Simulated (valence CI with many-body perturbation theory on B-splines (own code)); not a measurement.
**Lr⁹⁶⁺: electric-dipole lines**

Computed by configuration interaction combined with many-body perturbation theory (CI+MBPT): five valence electrons over a frozen Dirac-Fock core [He], a basis of 11 s, 11 p, 10 d, 8 f, 5 g, 2 h functions for each j, with the one-electron correlation potential Σ1 (screened to all orders), the two-electron term Σ2, the three-electron term Σ3, Breit, model QED; selected single and double excitations, second order for the rest, scaled by the run's own slope (own B-spline code, finite nucleus).

The last digits are not significant, and no measured levels were compared; by estimate large intervals hold to a few tenths of a per cent, small ones and those within an open d or f shell to about a per cent. Among the levels kept, up to 7000 cm⁻¹ of a level comes from second order outside the variational space, and about a tenth of that is noise between levels of different J, which matters for small intervals.

Lines 151 to 200 of 600 in falling wavelength, among levels below 2280.3 Ry, chosen from the strongest by gf and those to the six lowest levels. Wavelengths and rates use the calculated energies. Electric multipoles are in the length gauge, E1 and E2 with the static RPA response of the core. Weak lines are less certain than strong ones. Lines between different terms over intervals too small for the method are left out, as are lines whose strength nearly cancels. The highest levels of a list are the least certain.

Levels are named by their leading jj configuration (3d3/2^4 stands for four electrons in 3d with j = 3/2), which in mixed levels can hold well under half, so a name can repeat and another be missing. Letters in brackets count levels of one name in rising energy.

```
λ vac (nm)                               Upper                               Lower   A (s⁻¹)  S (a.u.) with core polarisation  S without
     1.717  (2s 2p1/2^2 2p3/2 3d5/2) J=3/2 [b]  (2s 2p1/2^2 2p3/2 3p3/2) J=1/2 [a]  7.00e+10                         7.00e-04   7.00e-04
     1.705  (2s 2p1/2^2 2p3/2 3p3/2) J=1/2 [b]  (2s^2 2p1/2 2p3/2 3p3/2) J=3/2 [a]  1.08e+11                         5.30e-04   5.30e-04
     1.703  (2s 2p1/2^2 2p3/2 3d5/2) J=5/2 [b]  (2s 2p1/2^2 2p3/2 3p3/2) J=5/2 [a]  3.40e+10                         4.98e-04   4.98e-04
     1.637          (2s 2p1/2^2 2p3/2^2) J=3/2          (2s^2 2p1/2 2p3/2^2) J=5/2  1.75e+11                         1.51e-03   1.52e-03
     1.606          (2s 2p1/2^2 2p3/2^2) J=1/2          (2s^2 2p1/2 2p3/2^2) J=3/2  1.97e+07                         8.08e-08   8.08e-08
     1.602          (2s 2p1/2^2 2p3/2^2) J=3/2          (2s^2 2p1/2 2p3/2^2) J=3/2  4.83e+10                         3.91e-04   3.92e-04
     1.575             (2p1/2^2 2p3/2^3) J=3/2            (2s 2p1/2 2p3/2^3) J=5/2  2.94e+11                         2.27e-03   2.27e-03
     1.498             (2p1/2^2 2p3/2^3) J=3/2        (2s 2p1/2 2p3/2^3) J=3/2 [a]  6.58e+10                         4.37e-04   4.37e-04
     1.358          (2s^2 2p1/2^2 4d3/2) J=3/2          (2s^2 2p1/2^2 4p1/2) J=1/2  1.08e+13                         5.33e-02   5.33e-02
     1.333          (2s^2 2p1/2^2 4p3/2) J=3/2             (2s^2 2p1/2^2 4s) J=1/2  1.19e+13                         5.56e-02   5.56e-02
     1.270          (2s^2 2p1/2^2 4p3/2) J=3/2      (2s 2p1/2^2 2p3/2 3p1/2) J=1/2  1.17e+12                         4.72e-03   4.72e-03
    0.8938          (2s^2 2p1/2^2 6p1/2) J=1/2          (2s^2 2p1/2^2 5d3/2) J=3/2  2.78e+13                         1.96e-02   1.96e-02
    0.8916             (2s^2 2p1/2^2 6s) J=1/2          (2s^2 2p1/2^2 5p3/2) J=3/2  4.43e+13                         3.10e-02   3.10e-02
    0.8100          (2s^2 2p1/2^2 6p3/2) J=3/2          (2s^2 2p1/2^2 5d5/2) J=5/2  1.27e+13                         1.33e-02   1.33e-02
    0.8089          (2s^2 2p1/2^2 6d3/2) J=3/2          (2s^2 2p1/2^2 5f5/2) J=5/2  5.91e+12                         6.17e-03   6.17e-03
    0.8016          (2s^2 2p1/2^2 6d5/2) J=5/2          (2s^2 2p1/2^2 5f7/2) J=7/2  4.44e+12                         6.77e-03   6.77e-03
    0.7989          (2s^2 2p1/2^2 6f5/2) J=5/2          (2s^2 2p1/2^2 5g7/2) J=7/2  1.35e+12                         2.03e-03   2.03e-03
    0.7989          (2s^2 2p1/2^2 6f7/2) J=7/2          (2s^2 2p1/2^2 5g9/2) J=9/2  1.17e+12                         2.36e-03   2.36e-03
    0.7907          (2s^2 2p1/2^2 6h9/2) J=9/2          (2s^2 2p1/2^2 5g9/2) J=9/2  3.19e+12                         7.78e-03   7.78e-03
    0.7856        (2s^2 2p1/2^2 6h11/2) J=11/2          (2s^2 2p1/2^2 5g9/2) J=9/2  1.45e+14                         4.18e-01   4.18e-01
    0.7847          (2s^2 2p1/2^2 6g7/2) J=7/2          (2s^2 2p1/2^2 5f7/2) J=7/2  3.51e+12                         6.70e-03   6.70e-03
    0.7788          (2s^2 2p1/2^2 6d5/2) J=5/2          (2s^2 2p1/2^2 5f5/2) J=5/2  1.82e+11                         2.55e-04   2.55e-04
    0.7776          (2s^2 2p1/2^2 6h9/2) J=9/2          (2s^2 2p1/2^2 5g7/2) J=7/2  1.44e+14                         3.35e-01   3.35e-01
    0.7771          (2s^2 2p1/2^2 6g9/2) J=9/2          (2s^2 2p1/2^2 5f7/2) J=7/2  9.80e+13                         2.27e-01   2.27e-01
    0.7704          (2s^2 2p1/2^2 6f5/2) J=5/2          (2s^2 2p1/2^2 5d5/2) J=5/2  4.40e+12                         5.96e-03   5.96e-03
    0.7628          (2s^2 2p1/2^2 6g7/2) J=7/2          (2s^2 2p1/2^2 5f5/2) J=5/2  9.58e+13                         1.68e-01   1.68e-01
    0.7591          (2s^2 2p1/2^2 6p3/2) J=3/2          (2s^2 2p1/2^2 5d3/2) J=3/2  1.02e+12                         8.81e-04   8.81e-04
    0.7579          (2s^2 2p1/2^2 6f7/2) J=7/2          (2s^2 2p1/2^2 5d5/2) J=5/2  6.30e+13                         1.08e-01   1.08e-01
    0.7425          (2s^2 2p1/2^2 6d3/2) J=3/2          (2s^2 2p1/2^2 5p3/2) J=3/2  7.12e+12                         5.75e-03   5.75e-03
    0.7242          (2s^2 2p1/2^2 6f5/2) J=5/2          (2s^2 2p1/2^2 5d3/2) J=3/2  5.75e+13                         6.47e-02   6.47e-02
    0.7170          (2s^2 2p1/2^2 6d5/2) J=5/2          (2s^2 2p1/2^2 5p3/2) J=3/2  3.51e+13                         3.83e-02   3.83e-02
    0.6801             (2s^2 2p1/2^2 6s) J=1/2          (2s^2 2p1/2^2 5p1/2) J=1/2  1.14e+13                         3.55e-03   3.55e-03
    0.6603          (2s^2 2p1/2^2 6p1/2) J=1/2             (2s^2 2p1/2^2 5s) J=1/2  2.76e+13                         7.83e-03   7.83e-03
    0.6201          (2s^2 2p1/2^2 5g7/2) J=7/2  (2s 2p1/2^2 2p3/2 3d3/2) J=5/2 [b]  1.62e+11                         1.53e-04   1.53e-04
    0.5921  (2s 2p1/2^2 2p3/2 3p3/2) J=3/2 [a]     (2s 2p1/2^2 2p3/2 3s) J=3/2 [b]  4.72e+11                         1.93e-04   1.93e-04
    0.5898          (2s^2 2p1/2^2 6d3/2) J=3/2          (2s^2 2p1/2^2 5p1/2) J=1/2  1.40e+13                         5.66e-03   5.66e-03
    0.5864  (2s 2p1/2^2 2p3/2 3p3/2) J=3/2 [a]         (2s 2p1/2^2 2p3/2 3s) J=1/2  5.67e+11                         2.26e-04   2.26e-04
    0.5845  (2s 2p1/2^2 2p3/2 3p3/2) J=5/2 [a]     (2s 2p1/2^2 2p3/2 3s) J=3/2 [b]  2.38e+12                         1.40e-03   1.40e-03
    0.5838          (2s^2 2p1/2^2 6p3/2) J=3/2             (2s^2 2p1/2^2 5s) J=1/2  5.13e+12                         2.01e-03   2.01e-03
    0.5815  (2s^2 2p1/2 2p3/2 3d3/2) J=3/2 [a]  (2s^2 2p1/2 2p3/2 3p1/2) J=3/2 [b]  2.54e+12                         9.87e-04   9.87e-04
    0.5812  (2s 2p1/2^2 2p3/2 3p3/2) J=1/2 [a]     (2s 2p1/2^2 2p3/2 3s) J=3/2 [b]  4.92e+12                         9.54e-04   9.54e-04
    0.5777  (2s^2 2p1/2 2p3/2 3d3/2) J=1/2 [a]  (2s^2 2p1/2 2p3/2 3p1/2) J=3/2 [b]  1.06e+12                         2.01e-04   2.01e-04
    0.5757  (2s 2p1/2^2 2p3/2 3p3/2) J=1/2 [a]         (2s 2p1/2^2 2p3/2 3s) J=1/2  4.05e+12                         7.63e-04   7.63e-04
    0.5742  (2s^2 2p1/2 2p3/2 3d5/2) J=3/2 [a]     (2s 2p1/2^2 2p3/2 3s) J=3/2 [b]  3.85e+11                         1.44e-04   1.44e-04
    0.5729  (2s^2 2p1/2 2p3/2 3d3/2) J=5/2 [b]  (2s^2 2p1/2 2p3/2 3p1/2) J=3/2 [b]  2.06e+13                         1.15e-02   1.15e-02
    0.5715  (2s^2 2p1/2 2p3/2 3d3/2) J=3/2 [b]  (2s^2 2p1/2 2p3/2 3p1/2) J=3/2 [b]  2.00e+13                         7.35e-03   7.35e-03
    0.5696  (2s 2p1/2^2 2p3/2 3d3/2) J=3/2 [b]             (2s^2 2p1/2^2 4s) J=1/2  1.62e+12                         5.90e-04   5.90e-04
    0.5689  (2s^2 2p1/2 2p3/2 3d5/2) J=5/2 [b]     (2s 2p1/2^2 2p3/2 3s) J=3/2 [b]  2.82e+12                         1.54e-03   1.54e-03
    0.5669          (2s^2 2p1/2^2 4f7/2) J=7/2         (2s^2 2p1/2 2p3/2 3s) J=5/2  1.82e+11                         1.31e-04   1.31e-04
    0.5669  (2s^2 2p1/2 2p3/2 3d3/2) J=1/2 [b]  (2s^2 2p1/2 2p3/2 3p1/2) J=3/2 [b]  2.36e+13                         4.24e-03   4.24e-03
```

Time and hardware: the calculation behind this took 1.9 min (wall time) on one thread of Arm Neoverse V1. The host was shared with other jobs, which can slow a run.
